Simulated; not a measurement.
A set of 12 reactions (group exchange), with CCSD(T)/CBS values in kJ/mol:

```json
{"reaction": "`C=CB(C)[SiH3]` + `BCl` → `C=CB(C)BCl` + SiH₄", "ΔE": "-6.4"}
{"reaction": "`CC(C)B(F)F` + `C[B](F)[AlH2]` → `[CH3][AlH][B](C)F` + `CCB(F)F`", "ΔE": "-47.0"}
{"reaction": "`[SiH3]BN[SiH3]` + `C[SiH3]` → `C[SiH2]B[SiH3]` + `N[SiH3]`", "ΔE": "154.0"}
{"reaction": "`C=C(F)[SiH2]N` + `CO[SiH3]` → `CO[SiH2][SiH2]N` + `C=CF`", "ΔE": "14.8"}
{"reaction": "`CCCBO` + CH₃SH → `CCCBS` + CH₃OH", "ΔE": "91.3"}
{"reaction": "`[BH2][GeH]([CH3])[F]` + CH₄ → `[BH2][GeH]([CH3])[CH3]` + H–F", "ΔE": "81.2"}
{"reaction": "`[NH2][Zn][O]CF` + `[SiH3][SiH3]` → `FC[SiH2][SiH3]` + `[NH2][Zn][OH]`", "ΔE": "-8.2"}
{"reaction": "`O[Si](F)(Cl)O[SiH3]` + BH₃ → `B[Si](F)(Cl)O[SiH3]` + H₂O", "ΔE": "126.9"}
{"reaction": "`C=C(C)Cl` + `BC` → `C=C(C)BC` + HCl", "ΔE": "-73.7"}
{"reaction": "`COBCl` + SiH₄ → `COB[SiH3]` + HCl", "ΔE": "114.2"}
{"reaction": "`C=N[SiH2][GeH3]` + `NCCS` → `NC[CH2][GeH3]` + `C=N[SiH2]S`", "ΔE": "-76.5"}
{"reaction": "`C=C[O][Ti]([Cl])([Cl])[Cl]` + `C=CC` → `[CH3][Ti]([Cl])([Cl])[Cl]` + `C=COC=C`", "ΔE": "185.6"}
```

Calculated with an electronic-structure code (gas phase, PBE0-D4/def2-TZVP geometries, no zero-point term in ΔE). CCSD(T)/CBS adds triple-zeta CCSD(T) − MP2 to the extrapolated MP2 energy (def2 sets, frozen cores). This one scheme is used for every species. DFT in def2-TZVPP. B3LYP here is the variant with VWN-RPA as its local correlation; programs differ in this. For Ge, Ti outer-core shells are correlated without core-valence functions, which leaves a few kJ/mol of doubt a bond. Scalar relativity is left out up to krypton. One conformer a species, not always the lowest.

Task: Give the mean, mean absolute and largest difference (level minus CCSD(T)/CBS, kJ/mol) for: PBE-D4, r2SCAN-D4, B3LYP-D4, ωB97X-V, ωB97M-V, B2PLYP, r2SCAN, HF/def2-TZVPP, MP2/def2-TZVPP, SCS-MP2/def2-TZVPP, CCSD(T)/def2-TZVPP, MP2/def2-QZVPP, SCS-MP2/def2-QZVPP, MP2/CBS(def2). (Estimate.)

Result: The calculation gave: 
```csv
level,mean,mean absolute,largest
PBE-D4,-2.6,7.3,-20.4
r2SCAN-D4,1.9,4.5,14.3
B3LYP-D4,2.4,4.1,15.0
ωB97X-V,2.2,4.2,14.0
ωB97M-V,2.3,4.4,10.0
B2PLYP,4.6,5.5,15.5
r2SCAN,2.3,4.7,15.6
HF/def2-TZVPP,9.6,11.4,31.5
MP2/def2-TZVPP,2.9,4.5,11.3
SCS-MP2/def2-TZVPP,4.2,5.1,10.5
CCSD(T)/def2-TZVPP,1.6,2.3,7.4
MP2/def2-QZVPP,2.0,4.6,9.1
SCS-MP2/def2-QZVPP,3.3,4.4,9.1
MP2/CBS(def2),1.3,4.6,8.9
```

The largest T1 diagnostic in the set is 0.024, for `C=C[O][Ti]([Cl])([Cl])[Cl]` (customary mark 0.02).

CCSD(T)/CBS is a level of theory with its own doubt, and the functionals carry their triple-zeta basis error, so these figures describe this set and don't rank the functionals.

Wall times of runs on species here (2 to 14 atoms): PBE-D4/def2-TZVPP single point (46 runs), 0.2 to 4.4 s each on 2 to 4 threads, plus one NVIDIA H100 GPU for 2 of the runs; r2SCAN-D4/def2-TZVPP single point (46 runs), 0.45 to 8.5 s each on 2 to 4 threads, plus one NVIDIA H100 GPU for 2 of the runs; wB97M-V/def2-TZVPP single point (46 runs), 0.55 to 20 s each on 2 to 4 threads, plus one NVIDIA H100 GPU for 2 of the runs; CCSD(T)/def2-TZVPP single point (44 runs), 0.25 s to 14 min each on 2 to 4 threads, plus one NVIDIA H100 GPU for 2 of the runs. They ran on various AMD EPYC, Arm Neoverse and Intel Xeon processors (where recorded). Some hosts and some GPUs were shared, so the times are rough. The program was a development build.
